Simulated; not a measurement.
PBE-D3(BJ) against CCSD(T) for ZnHF, multiplicity 1. Each level is taken at its own relaxed geometries (where no basis is named, def2-TZVP; correlated levels with the program's default frozen cores; DFT functionals carry a dispersion term only where D3 is named; B3LYP without a tag has the VWN-RPA local term).

The structure compared is the lowest at CCSD(T) among those that both levels reach and that pass the checks made (modes over 15 cm⁻¹, clear bonding, no singlet with degenerate open orbitals and, where defined, T1 under 0.022 for singlets or 0.03 for open shells and <S²> within 0.1 of the pure value). Its geometry at CCSD(T):

```xyz
3

Zn     0.0817     0.0000    -0.0020
H      1.5884     0.0000    -0.0431
F     -1.6700     0.0000     0.0450
```
Charge 0, spin multiplicity 1.

```json
[
 {"quantity": "mean F–Zn bond (Å)", "B3LYP/6-31G*": "1.712", "HF": "1.757", "PBE-D3(BJ)": "…", "MP2": "1.745", "CCSD(T)": "1.752"},
 {"quantity": "mean Zn–H bond (Å)", "B3LYP/6-31G*": "1.500", "HF": "1.544", "PBE-D3(BJ)": "…", "MP2": "1.486", "CCSD(T)": "1.507"},
 {"quantity": "highest mode (cm⁻¹)", "B3LYP/6-31G*": "1989", "HF": "1951", "PBE-D3(BJ)": "…", "MP2": "2066", "CCSD(T)": "1974"},
 {"quantity": "harmonic zero-point energy (kcal/mol)", "B3LYP/6-31G*": "5.05", "HF": "5.01", "PBE-D3(BJ)": "…", "MP2": "5.26", "CCSD(T)": "5.05"}
]
```

Estimate the withheld PBE-D3(BJ) values from the levels shown.


- mean F–Zn bond (Å), PBE-D3(BJ): 1.763
- mean Zn–H bond (Å), PBE-D3(BJ): 1.506
- highest mode (cm⁻¹), PBE-D3(BJ): 1988
- harmonic zero-point energy (kcal/mol), PBE-D3(BJ): 5.11

PBE-D3(BJ) − CCSD(T): mean F–Zn bond (Å) +0.010; mean Zn–H bond (Å) -0.001; highest mode (cm⁻¹) +15; harmonic zero-point energy (kcal/mol) +0.06.

The ab initio and DFT runs are restricted. Only some starts were tried; other isomers or loose complexes may lie lower. Modes are matched by rank, not by symmetry. 

CCSD(T) is a level with limits of its own, so these are differences from it and not errors. Atoms up to krypton are treated without relativity. Differences are taken before rounding.
Like structures have the same bonds, angles within 12° and torsions within 30°; open shells and d-metal species must also agree within 0.045 Å and 12 % in the top mode, and such a diatomic may not be both longer by over 0.015 Å and stiffer by over 3 % at one level, to screen out the grossest mismatches of electronic state.
MP2, CCSD(T): Frozen core orbitals: 6, fewer than the noble-gas cores hold.
Bonds are judged by distance (1.2 times the sum of covalent radii, 1.32 for bridging hydrogen, 1.5 where pieces are held stiffly; atoms across a flat four-ring of two O, N, S or halogen bridges, and doubly bridged s-block atoms, are not joined).
